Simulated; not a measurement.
Reaction (cleavage of the Si–Si bond): `C#C[SiH2][SiH2]C` + PH₃ → `C#C[SiH2]P` + `C[SiH3]`

Computed with an electronic-structure code on PBE0-D4/def2-TZVP structures; ΔE is electronic, products minus reactants. CCSD(T)/CBS is the MP2 limit (def2-TZVPP, def2-QZVPP) plus CCSD(T) − MP2 in def2-TZVPP, frozen cores. This one scheme is used for every species. DFT in def2-TZVPP. Each species was taken in one conformer, which may not be the lowest.

| level | ΔE (kJ/mol) |
| --- | --- |
| r2SCAN | -19.4 |
| CCSD/CBS(def2) | -20.1 |

Task: What does CCSD(T)/CBS give? (Estimate.)

Result: The calculation gave: -19.9 kJ/mol. The listed levels differ from it by 0.5, -0.2 kJ/mol.

Largest T1 diagnostic among the species: 0.014.

CCSD(T)/CBS has its own doubt, a few kJ/mol and more with outer-core shells, so smaller differences from it don't rank the levels.

Wall times of runs on species here: CCSD(T)/def2-TZVPP single point (4 runs), 1 s to 2.6 min each. They ran on 2 to 4 threads of various AMD EPYC and Arm Neoverse processors (where recorded). Some shared hosts; development build.
